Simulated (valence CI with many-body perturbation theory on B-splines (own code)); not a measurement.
## E1 transitions of Ts111+

Method: configuration interaction combined with many-body perturbation theory (CI+MBPT): four valence electrons over a frozen Dirac-Fock core [He], a basis of 11 s, 11 p, 10 d, 8 f, 5 g, 2 h functions for each j, with the one-electron correlation potential Σ1, the two-electron term Σ2, the three-electron term Σ3, Breit, model QED; selected CI, second order for the rest, scaled by the run's own slope (own B-spline code, finite nucleus).

No measured spectrum was set against this ion. As an estimate, large intervals hold to a few tenths of a per cent, small ones and those within an open d or f shell to about a per cent. Among the levels kept, up to 1500 cm⁻¹ of a level comes from second order outside the variational space, and about a tenth of that is noise between levels of different J, which matters for small intervals. The start configuration was taken from a lighter ion of the sequence.

Lines 1 to 50 of 388 in falling wavelength, among levels below 48280 eV, chosen from the strongest by gf and those to the six lowest levels. Wavelengths and rates use the calculated energies. Electric multipoles are in the length gauge with retardation, E1 and E2 with the static RPA response of the core. Weak lines are less certain than strong ones. Lines between different terms over intervals too small for the method are left out, as are lines whose strength nearly cancels. The highest levels of a list are the least certain.

Levels are named by their leading jj configuration (3d3/2^4 stands for four electrons in 3d with j = 3/2), which in mixed levels can hold well under half, so a name can repeat and another be missing. Letters in brackets count levels of one name in rising energy.

| λ vac (nm) | Upper | Lower | A (s⁻¹) | S (a.u.) |
| --- | --- | --- | --- | --- |
| 56.83 | (2s 2p1/2^2 4p1/2) J=1 | (2s 2p1/2^2 4s) J=0 | 3.28e+07 | 8.92e-03 |
| 42.31 | (2s 2p1/2^2 3p1/2) J=1 | (2s 2p1/2^2 3s) J=0 | 1.71e+07 | 1.92e-03 |
| 30.29 | (2s^2 2p1/2 4p1/2) J=1 | (2s^2 2p1/2 4s) J=1 | 4.36e+08 | 1.79e-02 |
| 28.07 | (2s^2 2p1/2 4p1/2) J=1 | (2s^2 2p1/2 4s) J=0 | 2.74e+08 | 8.99e-03 |
| 25.82 | (2s 2p1/2^2 4p1/2) J=0 | (2s 2p1/2^2 4s) J=1 | 1.08e+09 | 9.13e-03 |
| 24.76 | (2s 2p1/2^2 4p1/2) J=1 | (2s 2p1/2^2 4s) J=1 | 8.18e+08 | 1.84e-02 |
| 15.10 | (2s^2 2p1/2 4p1/2) J=0 | (2s^2 2p1/2 4s) J=1 | 5.48e+09 | 9.31e-03 |
| 12.85 | (2s 2p1/2^2 3d3/2) J=2 | (2s 2p1/2^2 3p3/2) J=1 | 4.36e+07 | 2.28e-04 |
| 12.62 | (2s 2p1/2^2 3d3/2) J=1 | (2s 2p1/2^2 3p3/2) J=1 | 3.86e+08 | 1.15e-03 |
| 11.25 | (2s^2 2p1/2 3d3/2) J=2 | (2s^2 2p1/2 3p3/2) J=1 | 6.49e+07 | 2.28e-04 |
| 11.19 | (2s^2 2p1/2 3p1/2) J=1 | (2s^2 2p1/2 3s) J=1 | 2.13e+09 | 4.43e-03 |
| 11.16 | (2s^2 2p1/2 3p1/2) J=1 | (2s^2 2p1/2 3s) J=0 | 1.08e+09 | 2.23e-03 |
| 10.78 | (2s^2 2p1/2 3d3/2) J=2 | (2s^2 2p1/2 3p3/2) J=2 | 6.31e+08 | 1.95e-03 |
| 10.63 | (2s 2p1/2^2 3d3/2) J=2 | (2s 2p1/2^2 3p3/2) J=2 | 6.95e+08 | 2.06e-03 |
| 10.47 | (2s 2p1/2^2 3d3/2) J=1 | (2s 2p1/2^2 3p3/2) J=2 | 1.26e+08 | 2.15e-04 |
| 9.226 | (2s^2 2p1/2 3d3/2) J=1 | (2s^2 2p1/2 3p3/2) J=1 | 9.04e+08 | 1.05e-03 |
| 8.947 | (2s 2p1/2^2 3p1/2) J=1 | (2s 2p1/2^2 3s) J=1 | 4.61e+09 | 4.89e-03 |
| 8.909 | (2s^2 2p1/2 3d3/2) J=1 | (2s^2 2p1/2 3p3/2) J=2 | 1.52e+08 | 1.60e-04 |
| 8.140 | (2s 2p1/2^2 3p1/2) J=0 | (2s 2p1/2^2 3s) J=1 | 8.90e+09 | 2.37e-03 |
| 4.922 | (2s^2 2p1/2 3p1/2) J=0 | (2s^2 2p1/2 3s) J=1 | 4.53e+10 | 2.67e-03 |
| 4.359 | (2s 2p1/2 2p3/2^2) J=2 [a] | (2s^2 2p3/2^2) J=2 | 1.11e+09 | 2.27e-04 |
| 3.961 | (2s 2p1/2 2p3/2^2) J=3 | (2s^2 2p3/2^2) J=2 | 4.57e+09 | 9.82e-04 |
| 3.822 | (2s 2p1/2^2 3p1/2) J=1 | (2s^2 2p1/2 3p1/2) J=0 | 6.85e+09 | 5.66e-04 |
| 3.534 | (2p1/2 2p3/2^3) J=1 | (2s 2p3/2^3) J=1 | 2.17e+09 | 1.42e-04 |
| 3.483 | (2p1/2 2p3/2^3) J=2 | (2s 2p3/2^3) J=1 | 6.80e+09 | 7.09e-04 |
| 3.239 | (2s^2 2p1/2 3d5/2) J=2 | (2s 2p1/2^2 3d3/2) J=1 | 1.79e+07 | 1.50e-06 |
| 3.225 | (2s^2 2p1/2 3d5/2) J=3 | (2s 2p1/2^2 3d3/2) J=2 | 1.07e+04 | 1.24e-09 |
| 3.224 | (2s^2 2p1/2 3d5/2) J=2 | (2s 2p1/2^2 3d3/2) J=2 | 1.19e+07 | 9.85e-07 |
| 3.106 | (2s 2p1/2^2 4p1/2) J=1 | (2s^2 2p1/2 4p1/2) J=0 | 7.00e+09 | 3.11e-04 |
| 3.094 | (2s 2p1/2 2p3/2^2) J=1 [a] | (2s^2 2p3/2^2) J=0 | 6.68e+09 | 2.93e-04 |
| 3.079 | (2s 2p1/2 2p3/2^2) J=1 [b] | (2s^2 2p3/2^2) J=0 | 2.89e+09 | 1.25e-04 |
| 2.966 | (2s 2p1/2^2 3d3/2) J=2 | (2s^2 2p1/2 3d3/2) J=1 | 1.05e+10 | 6.76e-04 |
| 2.953 | (2s 2p1/2^2 3d3/2) J=1 | (2s^2 2p1/2 3d3/2) J=1 | 2.09e+09 | 7.98e-05 |
| 2.920 | (2s 2p1/2^2 3d5/2) J=3 | (2s^2 2p1/2 3d5/2) J=2 | 1.58e+10 | 1.36e-03 |
| 2.919 | (2s 2p1/2^2 3d5/2) J=3 | (2s^2 2p1/2 3d5/2) J=3 | 9.89e+09 | 8.50e-04 |
| 2.875 | (2s 2p1/2^2 4s) J=1 | (2s^2 2p1/2 4s) J=1 | 1.35e+10 | 4.76e-04 |
| 2.854 | (2s 2p1/2^2 4s) J=1 | (2s^2 2p1/2 4s) J=0 | 3.06e+09 | 1.05e-04 |
| 2.845 | (2s 2p1/2^2 3p3/2) J=2 | (2s^2 2p1/2 3p3/2) J=1 | 9.80e+09 | 5.57e-04 |
| 2.832 | (2s 2p1/2^2 3s) J=1 | (2s^2 2p1/2 3s) J=1 | 1.51e+10 | 5.09e-04 |
| 2.831 | (2s 2p1/2^2 3s) J=1 | (2s^2 2p1/2 3s) J=0 | 3.48e+09 | 1.17e-04 |
| 2.829 | (2s 2p1/2^2 4p1/2) J=0 | (2s^2 2p1/2 4p1/2) J=1 | 3.79e+10 | 4.24e-04 |
| 2.816 | (2s 2p1/2^2 4p1/2) J=1 | (2s^2 2p1/2 4p1/2) J=1 | 1.50e+10 | 4.95e-04 |
| 2.814 | (2s 2p1/2^2 3p3/2) J=2 | (2s^2 2p1/2 3p3/2) J=2 | 1.17e+10 | 6.42e-04 |
| 2.804 | (2s 2p1/2^2 3d3/2) J=2 | (2s^2 2p1/2 3d3/2) J=2 | 1.18e+10 | 6.44e-04 |
| 2.793 | (2s 2p1/2^2 3d3/2) J=1 | (2s^2 2p1/2 3d3/2) J=2 | 2.27e+10 | 7.33e-04 |
| 2.757 | (2s 2p1/2^2 3d5/2) J=2 | (2s^2 2p1/2 3d5/2) J=2 | 4.86e+09 | 2.51e-04 |
| 2.756 | (2s 2p1/2^2 3d5/2) J=2 | (2s^2 2p1/2 3d5/2) J=3 | 2.28e+10 | 1.18e-03 |
| 2.719 | (2s 2p1/2^2 3p3/2) J=1 | (2s^2 2p1/2 3p3/2) J=1 | 5.68e+09 | 1.69e-04 |
| 2.702 | (2s 2p1/2^2 2p3/2) J=2 | (2s^2 2p1/2 2p3/2) J=2 | 1.41e+10 | 6.88e-04 |
| 2.699 | (2s 2p1/2^2 4s) J=0 | (2s^2 2p1/2 4s) J=1 | 1.91e+10 | 1.85e-04 |

Time and hardware: the run behind this took 2.1 min (wall time) on one thread of Intel Xeon Platinum 8259CL (Skylake/Cascade Lake). The host was shared with other jobs.
